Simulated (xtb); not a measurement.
xtb input:

```bash
xtb mol.xyz --gfn 1 --sp --chrg 0 --uhf 0
```
mol.xyz:
```
1

Ba     0.00000000     0.00000000     0.00000000
```

What final total energy does it print?

-0.47426 Eh (GFN1-xTB).
